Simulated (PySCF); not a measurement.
CmH₃ (octet). Computed with PySCF, UPBE, basis Cm Stuttgart RSC 1997 with ECP60, H def2-TZVP (scalar-relativistic core potentials, no spin–orbit coupling, density fitting).

Harmonic bands of its minimum:

```
ω (cm⁻¹)  IR (km/mol, summed over degenerate members)  degeneracy
     412                                          149           1
     543                                         41.1           2
    1410                                         1227           2
    1458                                          167           1
```

Task: The central atom is Cm. Infer the point group and assign the bands.

Result: C3v. The modes span 2a1 + 2e: 412 a1, 543 e, 1410 e, 1458 a1. The computed geometry has Cm–H 1.994 Å (×3); H–Cm–H 101.3° (×3).

Only a few start shapes were tried, so a lower isomer may exist. With open d or f shells other occupations or spin states may lie lower. The pruned grid is coarse for the open f shell: energies are uncertain by about 2 kJ/mol and soft modes are noisy. With an element this heavy the missing spin–orbit coupling can shift these numbers.

Time and hardware: the PySCF run behind this (4 atoms in its input) took 26 s on 4 threads (processor not recorded).
